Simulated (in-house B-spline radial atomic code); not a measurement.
Whole-atom quantities along the 21-electron series, configuration [Ar] 3d3. Computed with a B-spline radial code for spherical atoms: non-relativistic Hartree-Fock, average of the configuration, point nuclei.

For ions that NIST doesn't list, the configuration is carried over from the isoelectronic series.

This level leaves out relativity, spin-orbit splitting included, which matters for heavy ions.

```tsv
ion	Z	E/Z² (Eh)	Σ<r²> (bohr²)	n(0)/Z³ (bohr⁻³)	Lamb diamagnetic shielding (ppm)	repulsion over attraction
Md80+	101	-2.391	0.25637	0.72123	8952.23	0.042325
No81+	102	?	?	?	?	?
Lr82+	103	-2.3952	0.24548	0.72157	9137.62	0.041533
Rf83+	104	-2.3972	0.2403	0.72174	9230.32	0.041148
Db84+	105	-2.3991	0.23528	0.7219	9323.02	0.04077
Sg85+	106	-2.401	0.23041	0.72207	9415.72	0.040399
Bh86+	107	-2.4029	0.22569	0.72222	9508.42	0.040035
Hs87+	108	?	?	?	?	?
Mt88+	109	-2.4066	0.21669	0.72253	9693.82	0.039325
Ds89+	110	-2.4084	0.21239	0.72268	9786.52	0.03898
Rg90+	111	-2.4102	0.20821	0.72283	9879.22	0.03864
Cn91+	112	-2.4119	0.20416	0.72297	9971.92	0.038307
Fl93+	114	?	?	?	?	?
Mc94+	115	-2.4169	0.19268	0.72339	10250	0.03734
Lv95+	116	-2.4185	0.18907	0.72353	10342.7	0.037028
Ts96+	117	-2.4201	0.18556	0.72366	10435.4	0.036722
Og97+	118	-2.4217	0.18215	0.72379	10528.1	0.03642
```

(1) Fill in the row of No81+.

(2) Fill in the row of Hs87+.

(3) Fill in the row of Fl93+.

(4) With what power of Z does the column «Σ<r²> (bohr²)» change over this range?

Answers

(1) E/Z² (Eh): -2.3931; Σ<r²> (bohr²): 0.25083; n(0)/Z³ (bohr⁻³): 0.7214; Lamb diamagnetic shielding (ppm): 9044.93; repulsion over attraction: 0.041925.

(2) E/Z² (Eh): -2.4048; Σ<r²> (bohr²): 0.22112; n(0)/Z³ (bohr⁻³): 0.72238; Lamb diamagnetic shielding (ppm): 9601.12; repulsion over attraction: 0.039677.

(3) E/Z² (Eh): -2.4153; Σ<r²> (bohr²): 0.1964; n(0)/Z³ (bohr⁻³): 0.72325; Lamb diamagnetic shielding (ppm): 10157.3; repulsion over attraction: 0.037657.

(4) A fit of the logarithm of its size against log Z from Z = 101 to 118 has slope -2.20. Unscreened non-relativistic hydrogenic orbitals would give -2.

Run times: 17 timed runs behind this took 0.03 to 0.05 s of wall time each (median 0.05 s), on one thread (processor not recorded).
